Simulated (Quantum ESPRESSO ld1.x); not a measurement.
ld1.x (Quantum ESPRESSO 7.5) input

```
 &input
    atom='Cm',
    iswitch=1,
    rel=1,
    lsd=1,
    dft='PW',
    config='[Rn] 5f4.5 5f2.5 6d0.5 6d0.5 7s2',
    verbosity='high',
    prefix='ld1',
    max_out_wfc=37,
    file_charge='ld1.rho',
 /
```

It prints:

```
     Program LD1 v.7.5 starts

     --------------------------- All-electron run ----------------------------

     scalar relativistic calculation

     atomic number is 96.00
     dft =PW   lsd =1 sic =0 latt =0  beta=0.20 tr2=1.0E-14
     Exchange-correlation= PW
                           (   1   4   0   0   0   0   0)
     mesh =2147 r(mesh) =  99.84828 a.u. xmin = -8.00 dx = 0.00800
     1 Ry =  13.60569312 eV, c = 137.03599908

     n l     nl                  e(Ry)          e(Ha)          e(eV)
     1 0     1S 1( 1.00)   -9473.332437821   -4736.666218911-128891.2540011
     2 0     2S 1( 1.00)   -1800.965009345    -900.482504672 -24503.3772424
     2 1     2P 1( 3.00)   -1471.452347025    -735.726173512 -20020.1290787
     3 0     3S 1( 1.00)    -461.105425850    -230.552712925  -6273.6589215
     3 1     3P 1( 3.00)    -370.662275706    -185.331137853  -5043.1171755
     4 0     4S 1( 1.00)    -120.555455021     -60.277727511  -1640.2405253
     4 1     4P 1( 3.00)     -91.088136041     -45.544068020  -1239.3172261
     3 2     3D 1( 5.00)    -297.680322048    -148.840161024  -4050.1471105
     5 0     5S 1( 1.00)     -27.546831602     -13.773415801   -374.7937373
     5 1     5P 1( 3.00)     -18.216456842      -9.108228421   -247.8475216
     4 2     4D 1( 5.00)     -63.359523536     -31.679761768   -862.0502336
     6 0     6S 1( 1.00)      -4.171748580      -2.085874290    -56.7595310
     5 2     5D 1( 5.00)      -8.932628957      -4.466314479   -121.5346084
     4 3     4F 1( 7.00)     -34.597758675     -17.298879337   -470.7264873
     6 1     6P 1( 3.00)      -1.944433936      -0.972216968    -26.4553714
     5 3     5F 1( 4.50)      -0.545189576      -0.272594788     -7.4176821
     5 3     5F 2( 2.50)      -0.467266796      -0.233633398     -6.3574886
     6 2     6D 1( 0.50)      -0.168198034      -0.084099017     -2.2884508
     6 2     6D 2( 0.50)      -0.151569459      -0.075784730     -2.0622076
     7 0     7S 1( 1.00)      -0.349618427      -0.174809214     -4.7568010
     1 0     1S 2( 1.00)   -9473.332460650   -4736.666230325-128891.2543117
     2 0     2S 2( 1.00)   -1800.963963081    -900.481981540 -24503.3630072
     2 1     2P 2( 3.00)   -1471.451364477    -735.725682238 -20020.1157105
     3 0     3S 2( 1.00)    -461.088384506    -230.544192253  -6273.4270622
     3 1     3P 2( 3.00)    -370.644532180    -185.322266090  -5042.8757626
     4 0     4S 2( 1.00)    -120.542743593     -60.271371797  -1640.0675775
     4 1     4P 2( 3.00)     -91.076352757     -45.538176378  -1239.1569064
     3 2     3D 2( 5.00)    -297.665918183    -148.832959092  -4049.9511360
     5 0     5S 2( 1.00)     -27.491010245     -13.745505122   -374.0342490
     5 1     5P 2( 3.00)     -18.146790240      -9.073395120   -246.8996592
     4 2     4D 2( 5.00)     -63.346562371     -31.673281185   -861.8738880
     6 0     6S 2( 1.00)      -4.097101789      -2.048550894    -55.7439096
     5 2     5D 2( 5.00)      -8.851487995      -4.425743997   -120.4306293
     4 3     4F 2( 7.00)     -34.579686080     -17.289843040   -470.4805971
     6 1     6P 2( 3.00)      -1.889913229      -0.944956615    -25.7135794
     7 0     7S 2( 1.00)      -0.341957118      -0.170978559     -4.6525636

     final scf error:  6.0E-15 reached in  35 iterations

     Etot =  -62420.792605 Ry,  -31210.396302 Ha, -849278.148672 eV
     Total magnetization:    2.00 Bohr mag.

     Ekin =   74968.237339 Ry,   37484.118669 Ha, 1019994.831202 eV
     Encl = -159462.048722 Ry,  -79731.024361 Ha,-2169591.699671 eV
     Eh   =   23062.838663 Ry,   11531.419332 Ha,  313785.905400 eV
     Exc  =    -989.819885 Ry,    -494.909943 Ha,  -13467.185603 eV

     normalization and overlap integrals

     s(1S/1S) =  1.000000  <r> =   0.0128  <r2> =    0.0002  r(max) =   0.0075
     s(1S/2S) = -0.060418
     s(1S/3S) = -0.026311
     s(1S/4S) = -0.013454
     s(1S/5S) = -0.006909
     s(1S/6S) = -0.003118
     s(1S/7S) = -0.000975
     s(2S/2S) =  1.000000  <r> =   0.0537  <r2> =    0.0034  r(max) =   0.0450
     s(2S/3S) = -0.017488
     s(2S/4S) = -0.008495
     s(2S/5S) = -0.004308
     s(2S/6S) = -0.001938
     s(2S/7S) = -0.000606
     s(2P/2P) =  1.000000  <r> =   0.0507  <r2> =    0.0032  r(max) =   0.0390
     s(2P/3P) = -0.012977
     s(2P/4P) = -0.006021
     s(2P/5P) = -0.002930
     s(2P/6P) = -0.001161
     s(3S/3S) =  1.000000  <r> =   0.1386  <r2> =    0.0220  r(max) =   0.1284
     s(3S/4S) = -0.006343
     s(3S/5S) = -0.003085
     s(3S/6S) = -0.001375
     s(3S/7S) = -0.000429
     s(3P/3P) =  1.000000  <r> =   0.1439  <r2> =    0.0241  r(max) =   0.1326
     s(3P/4P) = -0.005151
     s(3P/5P) = -0.002404
     s(3P/6P) = -0.000944
     s(4S/4S) =  1.000000  <r> =   0.2988  <r2> =    0.1007  r(max) =   0.2858
     s(4S/5S) = -0.002281
     s(4S/6S) = -0.000988
     s(4S/7S) = -0.000307
     s(4P/4P) =  1.000000  <r> =   0.3240  <r2> =    0.1191  r(max) =   0.3072
     s(4P/5P) = -0.001821
     s(4P/6P) = -0.000697
     s(3D/3D) =  1.000000  <r> =   0.1312  <r2> =    0.0201  r(max) =   0.1086
     s(3D/4D) = -0.003787
     s(3D/5D) = -0.001575
     s(3D/6D) = -0.000362
     s(5S/5S) =  1.000000  <r> =   0.6125  <r2> =    0.4194  r(max) =   0.5825
     s(5S/6S) = -0.000671
     s(5S/7S) = -0.000206
     s(5P/5P) =  1.000000  <r> =   0.6924  <r2> =    0.5380  r(max) =   0.6516
     s(5P/6P) = -0.000465
     s(4D/4D) =  1.000000  <r> =   0.3353  <r2> =    0.1292  r(max) =   0.3096
     s(4D/5D) = -0.001338
     s(4D/6D) = -0.000301
     s(6S/6S) =  1.000000  <r> =   1.3404  <r2> =    2.0075  r(max) =   1.2259
     s(6S/7S) = -0.000116
     s(5D/5D) =  1.000000  <r> =   0.8047  <r2> =    0.7351  r(max) =   0.7288
     s(5D/6D) = -0.000195
     s(4F/4F) =  1.000000  <r> =   0.3276  <r2> =    0.1251  r(max) =   0.2660
     s(4F/5F) = -0.000689
     s(6P/6P) =  1.000000  <r> =   1.6779  <r2> =    3.1750  r(max) =   1.4854
     s(5F/5F) =  1.000000  <r> =   1.2251  <r2> =    1.8531  r(max) =   0.9191
     s(5F/5F) =  1.000000  <r> =   1.2404  <r2> =    1.9150  r(max) =   0.9191
     s(5F/4F) = -0.000684
     s(6D/6D) =  1.000000  <r> =   3.1230  <r2> =   11.8715  r(max) =   2.2337
     s(6D/6D) =  1.000000  <r> =   3.2243  <r2> =   12.7105  r(max) =   2.2879
     s(6D/3D) = -0.000348
     s(6D/4D) = -0.000290
     s(6D/5D) = -0.000188
     s(7S/7S) =  1.000000  <r> =   3.7730  <r2> =   16.1370  r(max) =   3.2016
     s(1S/1S) =  1.000000  <r> =   0.0128  <r2> =    0.0002  r(max) =   0.0075
     s(1S/2S) = -0.060418
     s(1S/3S) = -0.026312
     s(1S/4S) = -0.013454
     s(1S/5S) = -0.006916
     s(1S/6S) = -0.003105
     s(1S/7S) = -0.000961
     s(2S/2S) =  1.000000  <r> =   0.0537  <r2> =    0.0034  r(max) =   0.0450
     s(2S/3S) = -0.017489
     s(2S/4S) = -0.008495
     s(2S/5S) = -0.004312
     s(2S/6S) = -0.001930
     s(2S/7S) = -0.000597
     s(2P/2P) =  1.000000  <r> =   0.0507  <r2> =    0.0032  r(max) =   0.0390
     s(2P/3P) = -0.012978
     s(2P/4P) = -0.006021
     s(2P/5P) = -0.002934
     s(2P/6P) = -0.001150
     s(3S/3S) =  1.000000  <r> =   0.1386  <r2> =    0.0220  r(max) =   0.1284
     s(3S/4S) = -0.006342
     s(3S/5S) = -0.003088
     s(3S/6S) = -0.001369
     s(3S/7S) = -0.000423
     s(3P/3P) =  1.000000  <r> =   0.1439  <r2> =    0.0241  r(max) =   0.1326
     s(3P/4P) = -0.005151
     s(3P/5P) = -0.002407
     s(3P/6P) = -0.000936
     s(4S/4S) =  1.000000  <r> =   0.2988  <r2> =    0.1007  r(max) =   0.2858
     s(4S/5S) = -0.002283
     s(4S/6S) = -0.000984
     s(4S/7S) = -0.000303
     s(4P/4P) =  1.000000  <r> =   0.3240  <r2> =    0.1191  r(max) =   0.3072
     s(4P/5P) = -0.001824
     s(4P/6P) = -0.000691
     s(3D/3D) =  1.000000  <r> =   0.1312  <r2> =    0.0201  r(max) =   0.1086
     s(3D/4D) = -0.003787
     s(3D/5D) = -0.001577
     s(5S/5S) =  1.000000  <r> =   0.6121  <r2> =    0.4188  r(max) =   0.5825
     s(5S/6S) = -0.000669
     s(5S/7S) = -0.000203
     s(5P/5P) =  1.000000  <r> =   0.6918  <r2> =    0.5372  r(max) =   0.6516
     s(5P/6P) = -0.000462
     s(4D/4D) =  1.000000  <r> =   0.3353  <r2> =    0.1292  r(max) =   0.3096
     s(4D/5D) = -0.001340
     s(6S/6S) =  1.000000  <r> =   1.3442  <r2> =    2.0196  r(max) =   1.2259
     s(6S/7S) = -0.000113
     s(5D/5D) =  1.000000  <r> =   0.8041  <r2> =    0.7342  r(max) =   0.7288
     s(4F/4F) =  1.000000  <r> =   0.3275  <r2> =    0.1250  r(max) =   0.2660
     s(6P/6P) =  1.000000  <r> =   1.6884  <r2> =    3.2171  r(max) =   1.4854
     s(7S/7S) =  1.000000  <r> =   3.8122  <r2> =   16.4757  r(max) =   3.2273

     ------------------------ End of All-electron run ------------------------
```

Run on one thread of a shared host, so times are rough (Intel(R) Xeon(R) Processor @ 2.60GHz): 1.2 s of CPU time, 2 s wall, 35 iterations on 2147 mesh points.
